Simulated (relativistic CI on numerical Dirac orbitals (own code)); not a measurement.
**Radial parameters of Fl¹⁰²⁺**

These numbers are calculated, not measured: Dirac-Coulomb-Breit CI, KLI orbitals optimised for each configuration, a model potential for QED, unscaled Slater integrals (own radial code, finite nucleus).

Slater integrals F^k, G^k are unscaled and averaged over j, outside the closed core [Ne]; ζ comes from projecting the Hamiltonian with its Breit term on Σ l·s of the shell.

- 3s3p: G^1(3s,3p) = 1.1837e+06, ζ(3p) = 1.8231e+07 cm⁻¹; <r>(3s) = 0.09735, <r^2>(3s) = 0.01101, <r>(3p) = 0.1025, <r^2>(3p) = 0.01241 (bohr units).
- 3p²: F^2(3p,3p) = 902990, ζ(3p) = 1.8238e+07 cm⁻¹; <r>(3p) = 0.1026, <r^2>(3p) = 0.01242 (bohr units).
- 3s3d: G^2(3s,3d) = 850660, ζ(3d) = 1.9368e+06 cm⁻¹; <r>(3s) = 0.09735, <r^2>(3s) = 0.01101, <r>(3d) = 0.0951, <r^2>(3d) = 0.01044 (bohr units).

Averages of the first 10 configurations, taken without configuration mixing, which lowers the lowest level and can move excited configurations by several eV; other configurations of the list can lie among them:

```json
{"Configuration": "3s²", "Parity": "even", "States": "1", "Average energy above the lowest level (eV)": "5.5"}
{"Configuration": "3s3p", "Parity": "odd", "States": "12", "Average energy above the lowest level (eV)": "2552.8"}
{"Configuration": "3p²", "Parity": "even", "States": "15", "Average energy above the lowest level (eV)": "5142.9"}
{"Configuration": "3s3d", "Parity": "even", "States": "20", "Average energy above the lowest level (eV)": "4395.1"}
{"Configuration": "3d²", "Parity": "even", "States": "45", "Average energy above the lowest level (eV)": "8806.8"}
{"Configuration": "3p3d", "Parity": "odd", "States": "60", "Average energy above the lowest level (eV)": "6967.0"}
{"Configuration": "3p4s", "Parity": "odd", "States": "12", "Average energy above the lowest level (eV)": "12536.2"}
{"Configuration": "3s4s", "Parity": "even", "States": "4", "Average energy above the lowest level (eV)": "9953.6"}
{"Configuration": "3d4s", "Parity": "even", "States": "20", "Average energy above the lowest level (eV)": "14360.3"}
{"Configuration": "3s4p", "Parity": "odd", "States": "12", "Average energy above the lowest level (eV)": "10998.5"}
```

The calculation behind this took 1.3 s of wall time on one thread (processor not recorded).
